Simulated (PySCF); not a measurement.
Isomers of C9H12O, from PBE0-D3(BJ)/def2-SVP geometry optimisation, gas phase in PySCF 2.14.0. One conformer each, no zero-point energy, no frequencies.

Question: Which is lower in electronic energy at this level?
A. `[CH3:1][O:2][c:3]1[cH:4][c:5]([CH3:6])[cH:7][c:8]([CH3:9])[cH:10]1` with C1–O2–C3–C4 1° (3,5-dimethylanisole): A = 1741, B = 1098, C = 682.3 MHz, dipole 1.19 D
B. `[CH3:1][CH2:2][CH2:3][C:4]1=[CH:5][C@@H:6]2[CH:7]=[CH:8][C@H:9]1[O:10]2` with C1–C2–C3–C4 179°, C2–C3–C4–C5 114°: A = 3171, B = 826.2, C = 773.7 MHz, dipole 2.13 D

Answer: A. That is `COc1cc(C)cc(C)c1` (3,5-dimethylanisole), 54.5 kcal/mol below the other.

```tsv
SMILES	mapped SMILES	E (Eh)	relative (kcal/mol)	relative (kJ/mol)	dipole (D)
COc1cc(C)cc(C)c1	[CH3:1][O:2][c:3]1[cH:4][c:5]([CH3:6])[cH:7][c:8]([CH3:9])[cH:10]1	-424.61789	0.0	0.0	1.19
CCCC1=C[C@@H]2C=C[C@H]1O2	[CH3:1][CH2:2][CH2:3][C:4]1=[CH:5][C@@H:6]2[CH:7]=[CH:8][C@H:9]1[O:10]2	-424.53097	54.5	228.2	2.13
```

As drawn, the lower has an aromatic ring, which the higher lacks; the higher has a C=C bond outside aromatic rings, which the lower lacks.

Timing: of two timed runs behind this (PBE0-D3(BJ)/def2-SVP geometry optimisation; inputs of 22 atoms), the shorter took 72 s of wall time and the longer 1.7 min, on one thread of AMD EPYC 9R45 (where recorded). Some hosts were shared with other jobs.
